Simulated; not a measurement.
Results of a calculation; reference values are marked as such.
Species: Po. Configuration: [Hg] 6p3 7s1 (not the ground configuration). Code: a radial shooting solver on a logarithmic mesh with Libxc functionals. Model: scalar-relativistic Kohn-Sham, r2SCAN, spin-unpolarised, spherical densities, finite nucleus; meta-GGA in the generalised Kohn-Sham scheme; Fermi nuclear charge, rms radius 5.5628 fm.

Normalised radial functions P(r) = r R(r), r in bohr:

```
   r/bohr * 5s, o 5p, + 6p (the largest magnitude, 1.23, reaches the edge; | marks zero, & curves that meet)
 0.003125                             &   *
 0.004373                             +o   *
 0.006071                             +o   *
 0.008496                             |+o  *
  0.01179                             |+ o*
   0.0165                             |*+  o
  0.02291                          *  | +   o
  0.03206                      *      | +    o
   0.0445                     *       | +   o
  0.06227                         *   + o
  0.08645                       o   + |    *
    0.121                   o      +  |           *
   0.1679                        o  + |    *
    0.235                  *          |  +    o
   0.3262             *               |    +         o
   0.4565                             + o *
   0.6337         o            +      |                         *
   0.8867  o                    +     |                          *
    1.231            o                |  +         *
    1.723                       o     |  *         +
    2.391                            o*              +
    3.346                             &          +
    4.645                             &    +
      6.5                             & +
    9.023                             &
    12.63                             &
    17.53                             &
```

5s: eigenvalue -179.12 eV, 4 radial nodes at r = 0.0180, 0.0729, 0.189, 0.434 bohr, <r> = 0.812 bohr, 90 % of the charge inside 1.15 bohr. 5p: eigenvalue -112.87 eV, 3 radial nodes at r = 0.0672, 0.193, 0.467 bohr, <r> = 0.922 bohr, 90 % of the charge inside 1.32 bohr. 6p: eigenvalue -8.692 eV, 4 radial nodes at r = 0.0671, 0.192, 0.453, 1.11 bohr, <r> = 2.66 bohr, 90 % of the charge inside 3.95 bohr.

Timing: the calculation behind this took 0.14 s of wall time on one thread (processor not recorded).
